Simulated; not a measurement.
Polarisabilities and homonuclear dispersion coefficients (atomic units). Level of theory: scalar-relativistic Kohn-Sham, PBE, spin-polarised, spherical densities, finite nucleus; open shells are filled with parallel spins first (spin-orbit coupling, left out, can overturn this in heavy ions); Fermi nuclear charge, rms radius of each element as measured or else 0.836 A^(1/3) + 0.57 fm (a radial shooting solver on a logarithmic mesh with Libxc functionals). Response by self-consistent Sternheimer equations with the Hartree and adiabatic LDA kernel, the relativistic mass of each level held fixed and spin-orbit coupling left out. For heavy and open-shell atoms this level of theory can miss by tens of per cent. "Uncoupled" leaves out the induced potential. Quadrupole and octupole values are given only where no p, d or f shell is open.

species      configuration  alpha1 (bohr^3)  alpha1, uncoupled     C6  recommended alpha1
Sn+      [Kr] 4d10 5s2 5p1            27.00              45.07  207.9                   -
As2+     [Ar] 3d10 4s2 4p1            10.01              16.27  43.95                   -
Cf+          [Rn] 5f10 7s1            52.20              87.51  468.1                   -
Pm2+              [Xe] 4f5            11.68              27.21  62.27                   -
At                [Hg] 6p5            42.14              68.61  522.5            42 +/- 4
Ar3+          [Ne] 3s2 3p3            3.542              5.828  9.588                   -
Ta       [Xe] 4f14 5d3 6s2            80.10              165.4   1010           74 +/- 20
Ga       [Ar] 3d10 4s2 4p1            64.49              84.63  530.4            50 +/- 3

Recommended values: Schwerdtfeger and Nagle, table of static dipole polarisabilities (2023 update), measured or computed.

Run times: 8 timed runs behind this took 0.37 to 2.2 s of wall time each (median 1.2 s), on one thread (processor not recorded).
